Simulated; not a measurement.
Calculated with an electronic-structure code (gas phase, PBE0-D4/def2-TZVP geometries, no zero-point term in ΔE). CBS: MP2 limit from def2 TZ/QZ plus the TZ coupled-cluster correction, frozen cores. This one scheme is used for every species. Functionals use def2-TZVPP. B3LYP here is the variant with VWN-RPA as its local correlation; programs differ in this. For Ge outer-core shells are correlated without core-valence functions, which leaves a few kJ/mol of doubt a bond. Scalar relativity is left out up to krypton. Each species was taken in one conformer, which may not be the lowest.

Consider the ligand exchange at a Ge–C bond: `[CH3][GeH]([NH2])[CH]=O` + NH₃ → `[CH3][GeH]([NH2])[NH2]` + `C=O`.

`[CH3][GeH]([NH2])[CH]=O`:

```xyz
12

C    -1.089   -0.642    1.155
Ge    0.478   -0.244    0.085
N     0.286   -0.988   -1.589
C     0.667    1.761   -0.010
O    -0.012    2.504    0.649
H    -1.013   -0.153    2.126
H    -1.183   -1.719    1.297
H    -1.984   -0.270    0.655
H     1.792   -0.821    0.651
H    -0.477   -0.620   -2.139
H     1.122   -0.997   -2.156
H     1.413    2.190   -0.726
```

NH₃:

```xyz
4

N     0.052    0.270    0.062
H     0.084    0.102   -0.936
H     0.728   -0.352    0.490
H    -0.863   -0.020    0.384
```

`[CH3][GeH]([NH2])[NH2]`:

Z-matrix (Å, degrees):
```
C
Ge 1 1.941
H 1 1.091 2 111.1
H 1 1.091 2 109.6 3 120.1
H 1 1.090 2 109.9 3 -120.4
N 2 1.836 1 110.1 3 178.8
N 2 1.847 1 105.8 3 -63.1
H 2 1.549 1 112.3 3 62.3
H 6 1.011 2 114.2 1 78.9
H 6 1.010 2 114.7 1 -154.5
H 7 1.011 2 115.1 1 171.7
H 7 1.011 2 114.6 1 45.0
```

`C=O`:

Z-matrix (Å, degrees):
```
C
O 1 1.195
H 1 1.109 2 122.0
H 1 1.109 2 122.0 3 -180.0
```

(1) Is it downhill or uphill in electronic energy at CCSD(T)/CBS, and by how much? (Best estimate.)

(2) What do these levels give: r2SCAN-D4, B2PLYP, PBE, B3LYP, CCSD(T)/def2-TZVPP, HF/def2-QZVPP? (An estimate is asked.)

Largest T1 diagnostic among the species: 0.015.

## Answers

(1) Computed: Downhill: ΔE = -31.7 kJ/mol.

(2) Computed: r2SCAN-D4 -25.4, B2PLYP -31.0, PBE -19.5, B3LYP -27.1, CCSD(T)/def2-TZVPP -32.6, HF/def2-QZVPP -44.0 kJ/mol.

In def2-TZVPP, CCSD(T) changes the Hartree–Fock value by +11.2 kJ/mol (the triples alone add +2.0 kJ/mol) and MP2 changes it by +8.3 kJ/mol. From PBE to PBE0 (25 % exact exchange), in def2-TZVPP and without D4, ΔE moves by −6.6 kJ/mol.

Wall times of runs on species here (4 to 12 atoms): PBE0-D4/def2-TZVPP single point (4 runs), 0.35 to 8.6 s each on 2 to 4 threads; r2SCAN-D4/def2-TZVPP single point (4 runs), 0.75 to 11 s each on 2 to 4 threads; PBE0-D4/def2-TZVP vibrational analysis (2 runs), 4 to 7.5 s each on 2 threads; PBE0-D4/def2-TZVP relaxation (4 runs), 2.4 s to 5.6 min each on 2 to 4 threads; MP2/def2-QZVPP single point (2 runs), 24 to 72 s each on 4 threads; CCSD(T)/def2-TZVPP single point (4 runs), 1 s to 7 min each on 2 to 4 threads. They ran on various AMD EPYC and Intel Xeon processors (where recorded). Some hosts were shared, so the times are rough. The program was a development build.
